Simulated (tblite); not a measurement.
C7H6N3 (doublet state).
SMILES with atom numbers: `[CH2:1]=[CH:2]/[N:3]=[C:4]/[c:5]1[cH:6][n:7][cH:8][cH:9][n:10]1` (hydrogens: H11, H12 on C1; H13 on C2; H14 on C6; H15 on C8; H16 on C9)
Bond orders are those of one Lewis drawing.

Computed with GFN2-xTB (tblite), gas phase: L-BFGS steps from a force-field or distance-geometry start until the largest atomic force falls under 0.01 eV/Å.

Step 107: E = -726.3994 eV
```
atom  x, y, z in Å  |  force x, y, z in eV/Å
C1      3.8884   -0.0326    0.3331    0.024   0.042  -0.020
C2      2.9560   -0.9834    0.1947   -0.003  -0.005   0.019
N3      1.6649   -0.7470   -0.0437   -0.008   0.024  -0.007
C4      0.5359   -0.4575    0.2120    0.005  -0.016  -0.014
C5     -0.7685   -0.1016    0.1771   -0.011  -0.020   0.024
C6     -1.1410    1.2794    0.0569    0.003  -0.022   0.005
N7     -2.3852    1.6522    0.0450   -0.006   0.002  -0.030
C8     -3.3299    0.7087    0.1605   -0.005  -0.016  -0.013
C9     -2.9847   -0.6291    0.3184    0.005  -0.005  -0.008
N10    -1.7422   -1.0518    0.3344    0.018  -0.002  -0.006
H11     3.6398    1.0134    0.3364   -0.009  -0.003   0.000
H12     4.9201   -0.3034    0.4430    0.037   0.018   0.011
H13     3.2181   -2.0324    0.1673   -0.023  -0.045   0.000
H14    -0.3880    2.0487   -0.0390    0.009  -0.010   0.013
H15    -4.3537    1.0422    0.1212   -0.033   0.041   0.030
H16    -3.7375   -1.3969    0.4386   -0.001   0.016  -0.005
```

Step 108: E = -726.3997 eV
```
atom  x, y, z in Å  |  force x, y, z in eV/Å
C1      3.8881   -0.0285    0.3286    0.042   0.026  -0.012
C2      2.9567   -0.9811    0.1930   -0.012  -0.002   0.020
N3      1.6638   -0.7466   -0.0387    0.023   0.018  -0.007
C4      0.5344   -0.4641    0.2226   -0.012  -0.016  -0.011
C5     -0.7700   -0.1080    0.1856   -0.008   0.003   0.023
C6     -1.1375    1.2746    0.0633   -0.014  -0.029  -0.016
N7     -2.3805    1.6508    0.0433   -0.012   0.001  -0.023
C8     -3.3292    0.7105    0.1552    0.009  -0.003  -0.008
C9     -2.9884   -0.6275    0.3173    0.018  -0.013  -0.007
N10    -1.7470   -1.0541    0.3407    0.009  -0.009  -0.008
H11     3.6393    1.0176    0.3365   -0.013  -0.015  -0.004
H12     4.9210   -0.2991    0.4345    0.015   0.025   0.006
H13     3.2195   -2.0302    0.1629   -0.019  -0.029   0.000
H14    -0.3820    2.0411   -0.0340    0.011  -0.008   0.021
H15    -4.3521    1.0464    0.1110   -0.028   0.045   0.026
H16    -3.7437   -1.3929    0.4343   -0.009   0.005  -0.001
```

Q: Estimate the geometry and energy of step 109. (The exact step hangs on the optimiser's Hessian estimate; all steps are aligned on step 108, rigid shifts and turns removed.)

A: E = -726.4002 eV, largest force 0.059 eV/Å
```
atom  x, y, z in Å  |  force x, y, z in eV/Å
C1      3.8906   -0.0266    0.3239    0.052   0.027   0.002
C2      2.9564   -0.9770    0.1941   -0.003  -0.018   0.019
N3      1.6643   -0.7397   -0.0343    0.020   0.015  -0.015
C4      0.5330   -0.4672    0.2279   -0.035  -0.019   0.001
C5     -0.7717   -0.1128    0.1908    0.003   0.017   0.015
C6     -1.1359    1.2705    0.0674   -0.008  -0.011  -0.041
N7     -2.3777    1.6493    0.0427   -0.021   0.007  -0.009
C8     -3.3287    0.7109    0.1534    0.001   0.016  -0.003
C9     -2.9908   -0.6273    0.3142    0.004  -0.033   0.002
N10    -1.7506   -1.0567    0.3414    0.016  -0.023  -0.011
H11     3.6436    1.0199    0.3323   -0.011  -0.013  -0.009
H12     4.9230   -0.2993    0.4301    0.011   0.027   0.002
H13     3.2140   -2.0277    0.1660   -0.003  -0.027   0.000
H14    -0.3781    2.0349   -0.0328    0.004  -0.013   0.029
H15    -4.3510    1.0493    0.1118   -0.021   0.043   0.017
H16    -3.7481   -1.3915    0.4272   -0.009   0.006   0.000
```

The energy changes by -0.0005 eV. The first-order estimate −F·Δx gives -0.0007 eV and the mean of the old and new forces, exact on a quadratic surface, -0.0005 eV. The step makes an angle of 76° with the force vector and moves no atom by more than 0.008 Å.

The cost below is that of the whole relaxation. The run took 0.92 s wall on Arm Neoverse V1, one thread, shared host with 32 logical CPUs at a one-minute load of 8.8.
